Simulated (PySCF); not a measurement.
**Finite-field polarisability of Tc⁺ (technetium, charge +1)**

[Kr] 4d5 5s1, high-spin 7S determinant. All numbers are calculated (PySCF 2.14, scalar relativity through the core potential, in def2-TZVPPD with the def2 core potential (28 electrons) (6s4p3d2f1g, 56 functions)). Frozen: 4s2 4p6. Energy changes in a uniform field (μhartree):

| axis | F (au) | HF | MP2 | CCSD | CCSD(T) |
| --- | --- | --- | --- | --- | --- |
| x | 0.0021 | -100.125 | -86.582 | -88.652 | -88.180 |
| x | 0.0042 | -400.227 | -346.254 | -354.469 | -352.589 |

**Question.** Derive α along x at CCSD(T) from the two fields.

**Answer.** With ΔE = −αF²/2 − γF⁴/24, α = −(16 ΔE(F) − ΔE(2F))/(6F²) = 40.00 bohr³.

**Question.** And the mean polarisability at each level?

**Answer.** HF 45.42, MP2 39.27, CCSD 40.21, CCSD(T) 40.00 bohr³.
